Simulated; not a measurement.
Reactions of C₃H₆GeO (`CC#C[O][GeH3]`).

Gas-phase electronic energies from the program, PBE0-D4/def2-TZVP geometries. CCSD(T)/CBS is the MP2 limit (def2-TZVPP, def2-QZVPP) plus CCSD(T) − MP2 in def2-TZVPP, frozen cores. This one scheme is used for every species. DFT in def2-TZVPP. B3LYP here is the variant with VWN-RPA as its local correlation; programs differ in this. For Ge outer-core shells are correlated without core-valence functions, which leaves a few kJ/mol of doubt a bond. Scalar relativity is left out up to krypton. Each species was taken in one conformer, which may not be the lowest.

```
                                                            reaction  B3LYP-D4 (kJ/mol)  ωB97M-V (kJ/mol)  CCSD/CBS(def2) (kJ/mol)  ωB97X-V (kJ/mol)  CCSD(T)/CBS(def2) (kJ/mol)
                           `CC#C[O][GeH3]` → `[CH3][GeH]1[CH]=[C]1O`                 31                16                       17                19                          10
                               `CC#C[O][GeH3]` → `C#C[O][GeH2][CH3]`                -26               -30                      -31               -27                         -33
                  `CC#C[O][GeH3]` + `CBO` → `O[BH][GeH3]` + `CC#COC`                139               143                      141               139                         140
          `CC#C[O][GeH3]` + `[SiH3]S` → `CC#CS[SiH3]` + `[OH][GeH3]`                -45               -44                      -49               -41                         -52
                 `CC#C[O][GeH3]` + SiH₄ → `[SiH3]C#C[O][GeH3]` + CH₄                -81               -81                      -81               -77                         -83
           `CC#C[O][GeH3]` + `COC1CO1` → `[GeH3][O]C1CO1` + `CC#COC`                 19                19                       19                19                          19
                                `CC#C[O][GeH3]` → `C=[C]([GeH3])C=O`                -80               -78                      -77               -79                         -82
`CC#C[O][GeH3]` + `[NH2][GeH3]` → `CC#[C][GeH2][NH2]` + `[OH][GeH3]`               -100              -107                     -118              -103                        -119
                       `CC#C[O][GeH3]` + NH₃ → `NC#C[O][GeH3]` + CH₄                 36                40                       47                38                          47
            `CC#C[O][GeH3]` + `CC(C)C` → `C[CH](C)[GeH3]` + `CC#COC`                102               104                      103               104                         102
```

Largest T1 diagnostic: 0.014, for `C=[C]([GeH3])C=O`.

Wall-clock times of runs on species here (4 to 14 atoms): PBE0-D4/def2-TZVPP single point (21 runs), 0.25 to 10 s each on 2 to 4 threads; B3LYP-D4/def2-TZVPP single point (21 runs), 0.4 to 15 s each on 2 to 4 threads; wB97M-V/def2-TZVPP single point (21 runs), 0.9 to 37 s each on 2 to 4 threads; CCSD(T)/def2-QZVPP single point (4 runs), 4.8 to 29 s each on 2 to 4 threads; PBE0-D4/def2-TZVP relaxation (21 runs), 0.85 to 56 s each on 2 to 4 threads; CCSD(T)/def2-TZVPP single point (21 runs), 0.55 s to 4.9 min each on 2 to 4 threads, plus one NVIDIA H100 GPU for one of the runs. They ran on various AMD EPYC, Arm Neoverse and Intel Xeon processors (where recorded). Some hosts and some GPUs were shared with other jobs. The program was a development build.
